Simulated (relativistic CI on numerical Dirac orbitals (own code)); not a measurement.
# Inner-shell lines of La LIV

Method of calculation: Dirac-Coulomb-Breit CI, KLI orbitals optimised for each configuration, model QED (radiative potential, 1s self-energy scaled to tabulated hydrogen-like ionisation energies), unscaled Slater integrals (own radial code, finite nucleus).

Configurations in the expansion: 1s2 2s2, 1s 2s2 2p, 1s 2s2 3p, 1s2 2s 2p, 1s 2s 2p2, 1s 2s 2p 3p. Levels of other configurations are missing.

The table holds the strongest lines. The upper levels have an inner-shell vacancy. Auger decay, open to those above the ionisation limit, is not computed, and radiative decays to configurations outside the model are missing too. Absolute energies can be off by a few tenths of a per cent, so close lines can change order. LS names give the leading component, which can be well under half, for lower levels too. Brackets number the levels in order of energy.

```tsv
E (eV)	Upper	Lower	A (s⁻¹)	gA (s⁻¹)
33604.9	1s 2s 2p2 5P_2 [11]	1s2 2s 2p 3P°_2 [4]	1.52e+15	7.59e+15
33620.0	1s 2s 2p2 5P_1 [8]	1s2 2s 2p 3P°_1 [3]	3.34e+15	1.00e+16
33625.7	1s 2s 2p2 3D_2 [15]	1s2 2s 2p 1P°_1 [5]	1.84e+15	9.18e+15
33633.0	1s 2s 2p2 3D_3 [13]	1s2 2s 2p 3P°_2 [4]	3.66e+15	2.56e+16
33644.9	1s 2s 2p2 5P_1 [8]	1s2 2s 2p 3P°_0 [2]	1.84e+15	5.53e+15
33656.0	1s 2s 2p2 3D_1 [17]	1s2 2s 2p 1P°_1 [5]	3.31e+15	9.94e+15
33661.9	1s 2s2 2p 3P°_1 [6]	1s2 2s2 1S_0 [1]	3.91e+15	1.17e+16
33669.9	1s 2s 2p2 3P_1 [14]	1s2 2s 2p 3P°_2 [4]	2.82e+15	8.45e+15
33693.7	1s 2s 2p2 3D_2 [15]	1s2 2s 2p 3P°_2 [4]	1.15e+15	5.73e+15
33694.8	1s 2s 2p2 1D_2 [19]	1s2 2s 2p 1P°_1 [5]	2.07e+15	1.04e+16
33717.9	1s 2s 2p2 3P_0 [9]	1s2 2s 2p 3P°_1 [3]	7.20e+15	7.20e+15
33762.8	1s 2s 2p2 1D_2 [19]	1s2 2s 2p 3P°_2 [4]	1.47e+15	7.37e+15
34103.8	1s 2s 2p2 5P_3 [20]	1s2 2s 2p 3P°_2 [4]	2.58e+15	1.81e+16
34107.4	1s 2s 2p2 3P_1 [14]	1s2 2s 2p 3P°_1 [3]	2.27e+15	6.80e+15
34131.3	1s 2s 2p2 3D_2 [15]	1s2 2s 2p 3P°_1 [3]	6.29e+15	3.14e+16
34132.3	1s 2s 2p2 3P_1 [14]	1s2 2s 2p 3P°_0 [2]	5.96e+15	1.79e+16
34160.4	1s 2s 2p2 3P_0 [16]	1s2 2s 2p 3P°_1 [3]	7.79e+15	7.79e+15
34161.6	1s 2s 2p2 3D_1 [17]	1s2 2s 2p 3P°_1 [3]	4.95e+15	1.49e+16
34162.3	1s 2s 2p2 1P_1 [23]	1s2 2s 2p 1P°_1 [5]	1.14e+16	3.42e+16
34174.4	1s 2s 2p2 3P_2 [21]	1s2 2s 2p 3P°_2 [4]	1.02e+16	5.10e+16
34177.6	1s 2s2 2p 1P°_1 [12]	1s2 2s2 1S_0 [1]	8.38e+15	2.51e+16
34180.2	1s 2s 2p2 3P_2 [24]	1s2 2s 2p 1P°_1 [5]	2.46e+15	1.23e+16
34186.5	1s 2s 2p2 3D_1 [17]	1s2 2s 2p 3P°_0 [2]	2.12e+15	6.35e+15
34200.4	1s 2s 2p2 1D_2 [19]	1s2 2s 2p 3P°_1 [3]	1.72e+15	8.58e+15
34201.8	1s 2s 2p2 3S_1 [22]	1s2 2s 2p 3P°_2 [4]	5.55e+15	1.66e+16
34223.4	1s 2s 2p2 1S_0 [25]	1s2 2s 2p 1P°_1 [5]	5.33e+15	5.33e+15
39737.2	1s 2s 2p 3p 3D_3 [45]	1s2 2s 2p 3P°_2 [4]	8.69e+14	6.08e+15
39861.8	1s 2s 2p 3p 3D_2 [39]	1s2 2s 2p 3P°_1 [3]	1.15e+15	5.74e+15
39865.9	1s 2s 2p 3p 3D_1 [40]	1s2 2s 2p 3P°_1 [3]	1.77e+15	5.30e+15
39875.5	1s 2s 2p 3p 3D_1 [37]	1s2 2s 2p 3P°_0 [2]	1.72e+15	5.15e+15
39875.6	1s 2s 2p 3p 3P_2 [53]	1s2 2s 2p 3P°_2 [4]	1.28e+15	6.39e+15
39884.5	1s 2s 2p 3p 3D_3 [54]	1s2 2s 2p 3P°_2 [4]	1.04e+15	7.25e+15
39892.3	1s 2s 2p 3p 3S_1 [55]	1s2 2s 2p 3P°_2 [4]	1.99e+15	5.96e+15
39951.7	1s 2s2 3p 1P°_1 [34]	1s2 2s2 1S_0 [1]	2.18e+15	6.55e+15
39952.5	1s 2s 2p 3p 3D_2 [43]	1s2 2s 2p 3P°_1 [3]	9.78e+14	4.89e+15
```

Time and hardware: the calculation behind this took 0.65 s on one thread (processor not recorded).
